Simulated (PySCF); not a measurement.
Computed with ωB97X-D3(BJ)/def2-TZVP // PBE0-D3(BJ)/def2-SVP (PySCF). Isolated molecules, 0 K electronic values unless said otherwise. One relaxed conformer stands for a flexible species; it need not be the lowest. Delta-SCF ions had no search for a lower state. 

Reference species (SMILES): `Bc1ccc2cc(O)cccc1-2` (neutral, multiplicity 1).

```
Quantity                                 Result
--------------------------------------  -------
S1 oscillator strength                    0.014
vertical electron affinity (Delta-SCF)  1.00 eV
```

Changed species: `Bc1cc2ccc(O)ccc-2c1`.

Task: Give the shifts of the S1 oscillator strength and vertical electron affinity (Delta-SCF).

Result: the S1 oscillator strength stays essentially unchanged; the vertical electron affinity (Delta-SCF) rises by 0.06 eV, to 1.06 eV.
